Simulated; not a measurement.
The numbers below are computed, except where a source is named.
Md, configuration [Rn] 5f13 7s2.

Code: a radial shooting solver on a logarithmic mesh with Libxc functionals. Model: scalar-relativistic Kohn-Sham, r2SCAN, spin-unpolarised, spherical densities, finite nucleus; meta-GGA in the generalised Kohn-Sham scheme; Fermi nuclear charge, rms radius 5.89 fm (estimated from 0.836 A^(1/3) + 0.57 fm); hard spherical wall at 3.5 bohr.

Energy parts (eV):
part                       energy
total                  -969031.36
kinetic                1190950.03
electron-nucleus      -2501918.72
Hartree                 357220.34
exchange-correlation    -15283.00

Orbitals (lengths in bohr, moments of r in powers of bohr; r(max) is where P^2 peaks):
orbital  occ.  eigenvalue (eV)      <r^2>   <1/r>    r(max)
1s          2        -146352.1  0.0001988   146.7  0.006774
2s          2        -28426.85   0.002930   34.68   0.04153
2p          6        -22735.31   0.002775   27.27   0.03659
3s          2        -7391.307    0.01881   12.66    0.1184
3p          6        -5840.087    0.02104   10.61    0.1236
3d         10        -4681.201    0.01771   9.710    0.1017
4s          2        -1979.944    0.08510   5.542    0.2626
4p          6        -1474.033     0.1021   4.747    0.2852
4d         10        -1030.128     0.1104   4.276    0.2877
4f         14        -584.7899     0.1041   3.931    0.2462
5s          2        -447.6656     0.3480   2.555    0.5345
5p          6        -286.0677     0.4501   2.168    0.5989
5d         10        -133.2083     0.6067   1.824    0.6661
5f         13           5.1695      1.395   1.245    0.8049
6s          2         -52.7938      1.731   1.070     1.125
6p          6         -16.4807      2.736  0.8149     1.385
6d          0          14.4960      4.239  0.6106     1.935
6f          0          44.9955      5.220  0.6253     2.441
7s          2          17.3619      5.228  0.5964     2.380
7p          0          36.3927      5.288  0.6352     2.577

The highest occupied level is 7s at 17.362 eV. The configuration is held as typed, so some empty levels lie below it. The density falls to 0.001 e/bohr^3 at r = 3.32 bohr. Summed over all electrons, <r^2> = 61.64 bohr^2, which gives a Langevin (diamagnetic) susceptibility term of -48.8 x 10^-6 cm^3/mol. The pressure on the wall is 407 GPa. The electron density at the nucleus is 1.496e+07 e/bohr^3 (large components only).

Cost: the calculation behind this took 0.15 s (wall time) on one thread of Arm Neoverse V2. The host was shared with other jobs, which can slow a run.
